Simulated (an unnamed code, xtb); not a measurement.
One start relaxed at several levels (xtb for GFN2-xTB, else the unnamed code in def2-TZVP; the unnamed code runs restricted): C2H5ClSi2 (intended: SMILES [SiH3][SiH2]C#CCl), every atom displaced at random, sigma 0.30 A.

```xyz
10

Si     0.4284    -0.7744     1.7286
Si    -0.1233     1.5158     0.0720
C     -0.2224     0.3706    -1.7491
C     -0.7487    -0.5867    -2.4110
Cl    -1.0167    -1.5898    -4.2476
H     -1.4962    -1.6302     1.9917
H      1.8685    -1.4533     0.9004
H      0.6514     0.0647     3.1774
H      1.3780     2.0615    -0.0417
H     -0.7192     2.0217     0.5793
```
Charge 0, spin multiplicity 1.

Bonds are judged by distance (1.2 times the sum of covalent radii, 1.32 for bridging hydrogen, 1.5 where pieces are held stiffly; atoms across a flat four-ring of two O, N, S or halogen bridges, and doubly bridged s-block atoms, are not joined).

| level | first stationary point | lowering from it (kcal/mol) | final structure | point group | C–C bonds (Å) | C–Cl bonds (Å) | C–Si bonds (Å) | lowest mode (cm⁻¹) | rough cost (core-s, shared machine) |
|---|---|---|---|---|---|---|---|---|---|
| GFN2-xTB | very flat minimum (lowest mode 19 cm⁻¹; its symmetry is not resolved) | 0.0 | same bonds | Cs | 1.206 | 1.639 | 1.851 | 19 | - |
| B3LYP (VWN5)-D3(BJ) | minimum | 0.0 | same bonds | Cs | 1.210 | 1.633 | 1.822 | 54 | 600 |
